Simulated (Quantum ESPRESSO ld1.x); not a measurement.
The numbers below are computed, except where a source is named.
Bk52+, 45 electrons, occupied as [Kr] 4d8 5f1 (not the ground configuration).

Code: ld1.x of Quantum ESPRESSO 7.5. Model: Dirac Kohn-Sham, relativistic LDA (MacDonald-Vosko exchange, VWN5 correlation), spin-unpolarised, spherical densities, point nucleus; open shells fill j = l - 1/2 first.

Energy parts (eV):
| part | energy |
|---|---|
| total | -820865 |
| kinetic | 1048955 |
| electron-nucleus | -2031111 |
| Hartree | 169948 |
| exchange-correlation | -8658 |

Orbitals (lengths in bohr, moments of r in powers of bohr):
| orbital | occ. | eigenvalue (eV) | <1/r> |
|---|---|---|---|
| 1s1/2 | 2 | -133595 | 135.3 |
| 2s1/2 | 2 | -27633.5 | 34.59 |
| 2p1/2 | 2 | -26776.0 | 34.39 |
| 2p3/2 | 4 | -21855.8 | 24.16 |
| 3s1/2 | 2 | -9019.54 | 12.61 |
| 3p1/2 | 2 | -8639.55 | 12.48 |
| 3p3/2 | 4 | -7465.81 | 9.767 |
| 3d3/2 | 4 | -6893.39 | 9.651 |
| 3d5/2 | 6 | -6660.47 | 9.137 |
| 4s1/2 | 2 | -4018.82 | 5.843 |
| 4p1/2 | 2 | -3848.27 | 5.744 |
| 4p3/2 | 4 | -3471.04 | 4.803 |
| 4d3/2 | 4 | -3214.80 | 4.681 |
| 4d5/2 | 4 | -3140.27 | 4.500 |
| 5f5/2 | 1 | -1710.09 | 2.519 |
| 5f7/2 | 0 | -1699.75 | 2.490 |

The highest occupied level is 5f5/2 at -1710.1 eV. The density falls to 0.001 e/bohr^3 at r = 1.10 bohr. Summed over all electrons, <r^2> = 2.220 bohr^2, which gives a Langevin (diamagnetic) susceptibility term of -1.76 x 10^-6 cm^3/mol.

The run behind this took 0.89 s of wall time on one thread (processor not recorded).
